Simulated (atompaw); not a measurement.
Pseudopotential generation for Tl: PAW (atompaw), LDA (PW92), scalar-relativistic.

| Property | Result |
| --- | --- |
| Element | Tl (Z = 81) |
| Generator | atompaw 4.2.0.5 |
| Type | PAW |
| Functional | LDA (PW92) |
| Relativity | scalar-relativistic |
| Frozen core | [Xe] 4f14 5d10 |
| Valence charge | 3 |
| Reference configuration | 6s2 6p1 |
| Partial waves | 6s (bound): rc 1.95 bohr; 6s channel at 0.8 Ry: rc 2.40 bohr; 6p (bound): rc 2.40 bohr; 6p channel at 3.2 Ry: rc 2.40 bohr; 6d channel at 0.1 Ry: rc 2.40 bohr; 6d channel at 1.9 Ry: rc 2.40 bohr |
| Local potential | troulliermartins scheme with l = 3 at 0 Ry, radius 1.65 bohr |
| Core correction | smooth core density matched at 1.45 bohr |
| Augmentation charge | sinc compensation charge, radius 1.90 bohr; PAW radius 2.40 bohr; waves and projectors: custom polynom2 7 10 vanderbiltortho |

All-electron outer shells of the reference configuration (LDA (PW92), scalar-relativistic, ld1.x):

```csv
shell,level (eV),outermost node (bohr),outermost maximum (bohr)
5p,-76.26,0.50,0.90
5d,-15.62,0.53,1.11
6s,-9.83,1.04,2.08
6p,-2.58,1.23,2.91
```

(1) Does the generator finish with these settings?

Answers

(1) No. atompaw 4.2.0.5 stopped with "atompaw: The overlap operator has at least one negative eigenvalue!": the overlap operator built from these waves and projectors is not positive definite.

Run time: the atompaw run behind this lasted 13 s of wall time on one thread (processor not recorded).
